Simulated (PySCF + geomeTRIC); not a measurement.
These are PySCF + geomeTRIC with PBE0-D3(BJ)/def2-TZVP values and carry that method's errors. fastk is a local helper that only speeds up exchange builds. No frequencies were computed at this level.

```python
import json, numpy as np
from pyscf import gto, dft
from fastk import lowrank_exchange
atoms = """
C     -1.476004    -0.304979    -0.689305
C     -0.997873     0.348074     0.561938
C      0.271199     0.486363     0.924753
Si     1.783256    -0.097008    -0.030490
H     -2.129003    -1.143756    -0.446489
H     -0.644452    -0.665481    -1.288232
H     -2.059164     0.402083    -1.279986
H     -1.792225     0.727178     1.198479
H      0.465730     0.985673     1.867096
H      1.850227     0.547691    -1.346619
H      2.972960     0.266411     0.743213
H      1.755350    -1.552250    -0.214358
"""
def scf(charge, spin, dm0=None):
    mol = gto.M(atom=atoms, basis='def2-tzvp', ecp={}, charge=charge, spin=spin, verbose=3, max_memory=3780)
    mf = dft.KS(mol, xc='pbe0').density_fit(auxbasis="def2-universal-jkfit")
    mf.disp = 'd3bj'
    mf.grids.level = 3
    mf.conv_tol = 1e-8
    mf.max_cycle = 60
    mf.kernel(dm0)
    if not mf.converged:
        mf = mf.newton().run(mf.mo_coeff, mf.mo_occ).undo_soscf()
    return mf
mf = scf(0, 0)
from pyscf.geomopt.geometric_solver import kernel as optimize
path = []
done, mol = optimize(mf, maxsteps=80, assert_convergence=False, callback=lambda env: path.append((env["energy"], bool(env["g_scanner"].converged))))
res = dict(converged=bool(done and path[-1][1]), energy=path[-1][0], path=[e for e, c in path], xyz=mol.atom_coords(unit="Angstrom").tolist(), nao=mol.nao)
json.dump(res, open("result.json", "w"))
```

Output:

```
converged SCF energy = -408.379663322747
Geometry optimization cycle 1
converged SCF energy = -408.379663322693
cycle 1: E = -408.379663323  dE = -408.38  norm(grad) = 0.0266239
Geometry optimization cycle 2
converged SCF energy = -408.380468749674
cycle 2: E = -408.38046875  dE = -0.000805427  norm(grad) = 0.00858608
Geometry optimization cycle 3
converged SCF energy = -408.380470088522
cycle 3: E = -408.380470089  dE = -1.33885e-06  norm(grad) = 0.0080071
Geometry optimization cycle 4
converged SCF energy = -408.380565689888
cycle 4: E = -408.38056569  dE = -9.56014e-05  norm(grad) = 0.00483439
Geometry optimization cycle 5
converged SCF energy = -408.380603601828
cycle 5: E = -408.380603602  dE = -3.79119e-05  norm(grad) = 0.00105114
Geometry optimization cycle 6
converged SCF energy = -408.380612763399
cycle 6: E = -408.380612763  dE = -9.16157e-06  norm(grad) = 0.0005179
Geometry optimization cycle 7
converged SCF energy = -408.380613928683
cycle 7: E = -408.380613929  dE = -1.16528e-06  norm(grad) = 5.49852e-05
Geometry optimization cycle 8
converged SCF energy = -408.380613941722
cycle 8: E = -408.380613942  dE = -1.30395e-08  norm(grad) = 3.46269e-05
<class 'geometric.internal.Distance'> : 11
<class 'geometric.internal.Angle'> : 16
<class 'geometric.internal.OutOfPlane'> : 2
<class 'geometric.internal.Dihedral'> : 16
<class 'geometric.internal.TranslationX'> : 1
<class 'geometric.internal.TranslationY'> : 1
<class 'geometric.internal.TranslationZ'> : 1
<class 'geometric.internal.RotationA'> : 1
<class 'geometric.internal.RotationB'> : 1
<class 'geometric.internal.RotationC'> : 1
Step    0 : Gradient = 7.686e-03/1.668e-02 (rms/max) Energy = -408.3796633227
Step    1 : Displace = 2.818e-02/4.145e-02 (rms/max) Trust = 1.000e-01 (=) Grad = 2.479e-03/5.007e-03 (rms/max) E (change) = -408.3804687497 (-8.054e-04) Quality = 0.859
Step    2 : Displace = 1.682e-02/2.674e-02 (rms/max) Trust = 1.414e-01 (+) Grad = 2.311e-03/4.946e-03 (rms/max) E (change) = -408.3804700885 (-1.339e-06) Quality = 0.006
Step    3 : Displace = 8.417e-03/1.541e-02 (rms/max) Trust = 8.410e-03 (-) Grad = 1.396e-03/2.806e-03 (rms/max) E (change) = -408.3805656899 (-9.560e-05) Quality = 0.956
Step    4 : Displace = 1.184e-02/1.701e-02 (rms/max) Trust = 1.189e-02 (+) Grad = 3.034e-04/5.916e-04 (rms/max) E (change) = -408.3806036018 (-3.791e-05) Quality = 0.617
Step    5 : Displace = 1.221e-02/1.827e-02 (rms/max) Trust = 1.189e-02 (=) Grad = 1.495e-04/3.100e-04 (rms/max) E (change) = -408.3806127634 (-9.162e-06) Quality = 0.655
Step    6 : Displace = 3.159e-03/5.057e-03 (rms/max) Trust = 1.189e-02 (=) Grad = 1.587e-05/2.621e-05 (rms/max) E (change) = -408.3806139287 (-1.165e-06) Quality = 0.836
Step    7 : Displace = 2.074e-04/3.542e-04 (rms/max) Trust = 1.682e-02 (+) Grad = 9.996e-06/2.784e-05 (rms/max) E (change) = -408.3806139417 (-1.304e-08) Quality = 0.825
Converged! =D
```

Cost: around 2.5 core-minutes (rough).
